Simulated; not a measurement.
**Molecular dynamics of FHInS, charge -1**

input.yaml

```yaml
crystal:
  periodic: [false, false, false]
  atoms:
    - { symbol: F, position_ang: [-1.684303, -0.010999, 0.874138] }
    - { symbol: In, position_ang: [0.085512, 0.038932, -0.079624] }
    - { symbol: S, position_ang: [1.776166, -1.419378, 0.391702] }
    - { symbol: H, position_ang: [-0.177375, 1.391435, -1.186226] }
total_charge: -1
basis:
  gaussian: { orbitals: def2-SVP }
hamiltonian:
  xc: hf
md:
  timestep: 0.5
  n_steps: 500
  ensemble: nve
  temperature: 500.0
  initial_velocities: maxwell_boltzmann
  seed: 657099
scf:
  lower_state_search: "off"
```

Launched with:

```bash
$ dft run input.yaml --threads 1 --pin off --max-ram 2048MiB --backend cpu --events-out ev --progress --plain --runs-dir out
```

It starts from a relaxed structure.

Output, in part (step lines, the closing report, with atoms numbered from 0; the dipole of an ion depends on the origin):

```
md step     0: t =     0.00 fs  T =   500.0 K  F+E_penalty+E_count = -18684.35312293 eV  E_kin = 0.129260 eV  conserved = -18684.22386294 eV  (23 SCF iters)
md step     1: t =     0.50 fs  T =   497.9 K  F+E_penalty+E_count = -18684.35257113 eV  E_kin = 0.128709 eV  conserved = -18684.22386175 eV  (30 SCF iters)
md step     2: t =     1.00 fs  T =   491.8 K  F+E_penalty+E_count = -18684.35100654 eV  E_kin = 0.127152 eV  conserved = -18684.22385502 eV  (30 SCF iters)
md step     3: t =     1.50 fs  T =   482.4 K  F+E_penalty+E_count = -18684.34854206 eV  E_kin = 0.124699 eV  conserved = -18684.22384302 eV  (30 SCF iters)
md step     4: t =     2.00 fs  T =   470.2 K  F+E_penalty+E_count = -18684.34537229 eV  E_kin = 0.121545 eV  conserved = -18684.22382689 eV  (30 SCF iters)
md step     5: t =     2.50 fs  T =   456.2 K  F+E_penalty+E_count = -18684.34175622 eV  E_kin = 0.117948 eV  conserved = -18684.22380833 eV  (30 SCF iters)
md step     6: t =     3.00 fs  T =   441.7 K  F+E_penalty+E_count = -18684.33798974 eV  E_kin = 0.114200 eV  conserved = -18684.22378958 eV  (29 SCF iters)
md step     7: t =     3.50 fs  T =   427.8 K  F+E_penalty+E_count = -18684.33437035 eV  E_kin = 0.110597 eV  conserved = -18684.22377307 eV  (29 SCF iters)
[... lines left out ...]
md step   497: t =   248.50 fs  T =   204.7 K  F+E_penalty+E_count = -18684.27667121 eV  E_kin = 0.052909 eV  conserved = -18684.22376176 eV  (31 SCF iters)
md step   498: t =   249.00 fs  T =   201.6 K  F+E_penalty+E_count = -18684.27588480 eV  E_kin = 0.052115 eV  conserved = -18684.22377004 eV  (31 SCF iters)
md step   499: t =   249.50 fs  T =   200.2 K  F+E_penalty+E_count = -18684.27554884 eV  E_kin = 0.051768 eV  conserved = -18684.22378122 eV  (31 SCF iters)
md step   500: t =   250.00 fs  T =   199.9 K  F+E_penalty+E_count = -18684.27548384 eV  E_kin = 0.051690 eV  conserved = -18684.22379401 eV  (31 SCF iters)
Total energy: -18684.27548384 eV, -686.6344593744 hartree
Atom 0 at    -1.598129    -0.139573     0.950140 Å, force    -0.239433     0.121586     0.011775 eV/Å
Atom 1 at     0.092204     0.067916    -0.110066 Å, force    -0.209680    -0.001979     0.107725 eV/Å
Atom 2 at     1.708375    -1.449119     0.454044 Å, force     0.130559     0.208202    -0.258114 eV/Å
Atom 3 at    -0.407658     1.459239    -1.133912 Å, force     0.318554    -0.327809     0.138614 eV/Å
Dipole moment:    -0.191917     0.649281    -0.498141 e Å
```

The steps, from the saved trajectory:

```csv
time (fs),T (K),potential energy less start (eV),conserved less start (meV/atom)
0,500,0.000,0.00
8,384,0.030,0.01
16,254,0.064,0.02
24,281,0.057,0.03
32,230,0.070,0.02
40,117,0.099,0.01
48,122,0.098,0.01
56,169,0.086,0.01
64,112,0.100,0.02
72,106,0.102,0.03
80,263,0.061,0.02
88,345,0.040,0.01
96,354,0.038,0.01
104,429,0.018,0.00
112,415,0.022,0.02
120,300,0.052,0.03
128,266,0.061,0.02
136,312,0.049,0.00
144,176,0.084,0.01
152,83,0.108,0.02
160,159,0.088,0.02
168,83,0.108,0.03
176,93,0.105,0.01
184,275,0.058,0.00
192,303,0.051,0.01
200,233,0.069,0.03
208,345,0.040,0.03
216,471,0.008,0.01
224,377,0.032,0.01
232,325,0.045,0.01
240,349,0.039,0.01
248,210,0.075,0.03
```

The run went to its last step. The conserved energy stayed within 0.034 meV per atom of its start (net change 0.017 meV per atom), so the integration is sound. Over the second half the temperature averaged 0.51 of the 500 K drawn at the start: a run that starts near a minimum puts about half its kinetic energy into the potential. A run of 0.25 ps of so small a system gives no equilibrium averages. Limits of this set-up: an anion without diffuse functions.

The same pairs are bonded in the first frame and the last. Pairs count as bonded within 1.25 times the sum of covalent radii (0.12 Å more for H–H).

Last frame:

```xyz
4
Properties=species:S:1:pos:R:3
F -1.598 -0.140 0.950
In 0.092 0.068 -0.110
S 1.708 -1.449 0.454
H -0.408 1.459 -1.134
```

Time of the run: 8.3 min on 1 thread of Arm Neoverse V1, with other jobs on the host, peak memory 0.11 GiB.
